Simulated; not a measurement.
Correlation energies from several functionals, in hartree. Species: P [Ne] 3s2 3p3; Ag+ [Kr] 4d10; Zr30+ [Ne]; Rn3+ [Hg] 6p3; Ba+ [Xe] 6s1. Calculated with a radial shooting solver on a logarithmic mesh with Libxc functionals: non-relativistic Kohn-Sham, PBE, spin-polarised, spherical densities, point nucleus. Every spin shell is full or empty, so the densities are truly spherical. Functionals are evaluated on that one density, not self-consistently.

| functional | P | Ag+ | Zr30+ | Rn3+ | Ba+ |
|---|---|---|---|---|---|
| PW92 | -1.1127 | -4.4112 | -1.2318 | -8.8252 | -5.3203 |
| VWN5 | -1.1184 | -4.4307 | -1.2362 | -8.8611 | -5.3430 |
| PZ | -1.1079 | -4.4089 | -1.2355 | -8.8319 | -5.3209 |
| Wigner | -0.68831 | -2.4688 | -0.55593 | -4.4466 | -2.9144 |
| PBE | -0.52490 | -2.4568 | -0.43967 | -5.1961 | -2.9866 |
| PBEsol | -0.61603 | -2.7794 | -0.52651 | -5.8126 | -3.3757 |
| LYP | -0.56727 | -2.3445 | -0.48589 | -4.5516 | -2.8078 |
| P86 | -0.59554 | -2.7783 | -0.69753 | -5.8388 | -3.3917 |
| PW91 | -0.57626 | -2.6538 | -0.53053 | -5.5779 | -3.2262 |
| AM05 | -1.0070 | -4.1064 | -1.1165 | -8.3304 | -4.9644 |
| TPSS | -0.53001 | -2.4586 | -0.44360 | -5.1917 | -2.9867 |
| SCAN | -0.52345 | -2.4497 | -0.42973 | -5.2229 | -2.9877 |
| B95 | -0.60086 | -2.9810 | -0.67074 | -6.4842 | -3.6661 |
| Tao-Mo | -0.47855 | -2.3718 | -0.40461 | -5.0832 | -2.8890 |

Timing: 5 timed runs behind this took 0.07 to 0.25 s of wall time each (median 0.17 s), on one thread (processor not recorded).
